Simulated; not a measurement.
CHCl2GeNO (`O=C=[N][GeH]([Cl])[Cl]`). Charge 0, multiplicity 1.

```xyz
7

O     0.503   -2.484    1.458
C    -0.005   -1.550    0.995
N    -0.610   -0.606    0.549
Ge   -0.226    0.836   -0.476
Cl    1.286    1.983    0.493
Cl    0.541    0.162   -2.346
H    -1.488    1.659   -0.673
```

**Question.** What are the harmonic wavenumbers in cm⁻¹ at PBE0-D4/def2-TZVP (finite differences of forces, unscaled)? (Best estimate.)

**Answer.** The program gave: 20, 70, 146, 197, 227, 427, 449, 528, 641, 692, 713, 728, 1456, 2242, 2370.

**Question.** Is this a minimum?

**Answer.** Yes, all 15 modes are real.

**Question.** Give the ideal-gas thermochemistry at 298.15 K and 1 bar (rigid rotor, harmonic oscillator; point group Cs, symmetry number 1).

**Answer.** Zero-point energy 65.2 kJ/mol; H(298) − E = 87.4 kJ/mol; entropy 385.7 J/(mol·K), of which translation 174.1, rotation 123.2, vibration 88.4; G(298) − E = -27.6 kJ/mol. Modes under 100 cm⁻¹ are hindered rotations or soft bends, so the harmonic entropy is rough.

Wall-clock times of runs on this molecule (7 atoms): PBE0-D4/def2-TZVP relaxation, 35 s; PBE0-D4/def2-TZVP vibrational analysis, 2.1 min. They ran on 4 threads of AMD EPYC 7B13. The hosts were shared, and the program was a development build.
